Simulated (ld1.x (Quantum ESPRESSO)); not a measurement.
# Pseudopotential generation for fermium (Fm): PAW, BP86, scalar-relativistic.

- Element: Fm (Z = 100)
- Generator: ld1.x (Quantum ESPRESSO) 7.5
- Type: PAW
- Functional: BP86
- Relativity: scalar-relativistic
- Frozen core: [Xe] 4f14 5d10
- Valence charge: 22
- Reference configuration: 5f12 6s2 6p6 6d0 7s0.5 7p0 (charge +1.5)
- Partial waves: 6s (bound): rcut 1.65, rcutus 2.15 bohr; 7s (bound): rcut 1.65, rcutus 2.15 bohr; 6p (bound): rcut 2.05, rcutus 2.25 bohr; 7p (bound, empty): rcut 2.05, rcutus 2.25 bohr; 6d (bound, empty): rcut 3.30, rcutus 4.40 bohr; 6d channel at 0.35 Ry: rcut 3.30, rcutus 4.40 bohr; 5f (bound): rcut 0.90, rcutus 1.00 bohr; 5f channel at -0.7 Ry: rcut 0.90, rcutus 1.00 bohr
- Local potential: all-electron potential smoothed inside 1.95 bohr (lloc = -1)
- Core correction: a·sin(br)/r model core inside 0.55 bohr
- Augmentation charge: PSQ, inside the norm-conserving radii

* Cutoffs needed: 200 Ry and over 300 Ry (the cutoffs (Ry, on a coarse ladder) from which the occupation-weighted sum of valence levels, in a spherical-Bessel basis at the reference potential, stays within 10 and 1 mRy of its value at 400 Ry)
* Ghost test: no extra level below or beside the all-electron valence levels (s, p, d, f tested) (spherical-Bessel basis up to 400 Ry, 20 bohr box)
* Largest excitation error: -48 meV (all-electron minus pseudo) for 5f12 6s2 6p5 6d0 7s2 7p0, out of 7 test configurations
* Lowest eigenvalue of the overlap operator: 0.03 (p channel)
* Density cutoff estimated by the generator: 715 Ry

Run time: the run behind this took 4.2 s (wall time) on one thread (processor not recorded).
